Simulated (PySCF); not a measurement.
**Calculated NMR data**

All values are calculated (PySCF): geometry: GFN2-xTB, NMR shieldings at PBE0/pcSseg-1/GIAO, J: B3LYP/pcJ-1 (spin–dipole term left out of most H,H and C,H couplings). Gas phase, averaged over atoms made equivalent by symmetry, fast rotation or ring inversion, non-relativistic Hamiltonian, one conformer.

Scale: ¹H (σref 31.72) and ¹³C (σref 186.93) against TMS (reference shieldings calculated alike). Multiplet labels drop J under 1 Hz and among equivalent protons, and merge close values. Unscaled 3J(H,H) run several per cent high. Splittings of carbon signals by F and P are missing where no couplings were computed. Where no couplings were computed, multiplicities follow the n + 1 count of equivalent neighbours, and m marks all less simple cases (inequivalent or close neighbours, rings, F or P nearby). One-bond C–F couplings are unscaled and too large by tens of Hz. Shifts are as computed. Against solution values, carbons near 30 ppm lie about +3 ppm off and those near 130 ppm about +5 ppm. Of 1211 compounds with measured shifts, 218 miss one by over three times the rms of a fit or turn the order of signals round; such compounds aren't used in these exercises. Across acyclic CH2–CH2 and CH–CH2 bonds, 3J(H,H) assumes equally populated rotamers.

Compound 1 (C4H7F3O). ¹H NMR (400 MHz, computed): δ 3.64 (t, J = 7.7 Hz, 2H), 3.60 (s, 3H), 2.44 (qt, J = 9.1, 7.7 Hz, 2H). ¹³C{¹H} NMR (computed): δ 134.8 (C, q, J = 342.1 Hz), 71.0 (CH2, q, J = 2.8 Hz), 61.8 (CH3), 39.4 (CH2, q, J = 27.4 Hz). Structure: SMILES O(C)CCC(F)(F)F.

Compound 2 (C8H4F2O2). ¹H NMR (400 MHz, computed): δ 9.15 (m, 1H), 8.88 (m, 2H), 8.07 (t, 1H). ¹³C{¹H} NMR (computed): δ 164.9, 146.9, 142.2, 135.3, 131.0. Structure: SMILES O=C(F)c1cccc(C(=O)F)c1.

Wall times: B3LYP/pcJ-1 indirect spin-spin coupling (15 atoms), 70 s; PBE0/pcSseg-1 NMR shielding (2 runs, 15 to 16 atoms), 21 s to 3.2 min each. They ran on one thread (processor not recorded). This isn't a like-for-like benchmark.
